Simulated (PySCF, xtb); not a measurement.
One start, two levels: SH3, start shape: T-shaped.

```xyz
4

S      0.0180    -0.2513     0.2307
H      0.4402     0.6436     1.1727
H     -0.4042    -1.1462    -0.7113
H     -0.0541     0.7538    -0.6920
```
Charge 0, spin multiplicity 2.

With GFN2-xTB as run in xtb the first stationary point (saddle of order 2, 1066i, 290i cm⁻¹; C2v, planar and T-shaped, probably held by the symmetry of the start) lies 8.05 kcal/mol below the start; after following imaginary modes down by a further 3.63 kcal/mol, one S–H distance has stretched far beyond the other two, leaving H2S with a loosely held H atom; point group C1.

### Question
What does PBE0-D3(BJ)/def2-SVP, unrestricted, density fitting as run in PySCF 2.14.0 give from the same start?

### Answer
Here no H atom moves off: the first stationary point (first-order saddle, 456i cm⁻¹; C2v, T-shaped, probably held by the symmetry of the start) lies 7.33 kcal/mol below the start; after following the imaginary mode down by a further 0.59 kcal/mol, the intended bonds are there, in a shape that is T-shaped and slightly pyramidal; point group Cs.
Distances (Å): S1–H2 1.510, S1–H3 1.509, S1–H4 1.346; angles (°): H2–S1–H3 158.8, H2–S1–H4 88.7, H3–S1–H4 88.7. GFN2-xTB: This xTB method has no spin polarisation; the multiplicity only sets the occupations.
PBE0-D3(BJ): Another start of this set ends 3.52 kcal/mol lower at this level (H2S + H, closest contact S···H 3.01 Å; Cs).
PBE0-D3(BJ): <S²> = 0.76. Bonds are judged by distance (1.2 times the sum of covalent radii, 1.32 for bridging hydrogen, 1.5 where pieces are held stiffly; atoms across a flat four-ring of two O, N, S or halogen bridges, and doubly bridged s-block atoms, are not joined).
